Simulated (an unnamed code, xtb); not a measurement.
One start relaxed at several levels (xtb for GFN2-xTB, else the unnamed code in def2-TZVP; the unnamed code runs restricted): C2H8AlN (intended: SMILES C[N](C)[AlH2]), bond C1-N2 stretched by 1.4 A.

```xyz
12

C     -2.0729    -0.2517     0.9004
N      0.7101     0.2946     0.4794
C      1.4046    -0.9257     0.0537
Al     0.9221     1.6810    -0.8544
H     -2.1953    -1.0230     1.6912
H     -2.5920     0.6649     1.2548
H     -2.5622    -0.6107    -0.0329
H      1.3121    -1.7103     0.8354
H      2.4892    -0.7212    -0.0774
H      0.9888    -1.3174    -0.9020
H      1.9747     1.4372    -2.0304
H     -0.3792     2.4824    -1.3179
```
Charge 0, spin multiplicity 1.

Bonds are judged by distance (1.2 times the sum of covalent radii, 1.32 for bridging hydrogen, 1.5 where pieces are held stiffly; atoms across a flat four-ring of two O, N, S or halogen bridges, and doubly bridged s-block atoms, are not joined).

| level | first stationary point | lowering from it (kcal/mol) | final structure | point group | Al–N bonds (Å) | C–N bonds (Å) | Al–H bonds (Å) | lowest mode (cm⁻¹) | rough cost (core-s, shared machine) |
|---|---|---|---|---|---|---|---|---|---|
| GFN2-xTB | minimum | 0.0 | same bonds | C2v | 1.796 | 1.452 | 1.541 | 76 | - |
| PBE | minimum | 0.0 | same bonds | C2v | 1.789 | 1.454 | 1.594 | 208 | 100 |
| PBE0 | minimum | 0.0 | same bonds | C2v | 1.773 | 1.443 | 1.584 | 211 | 200 |
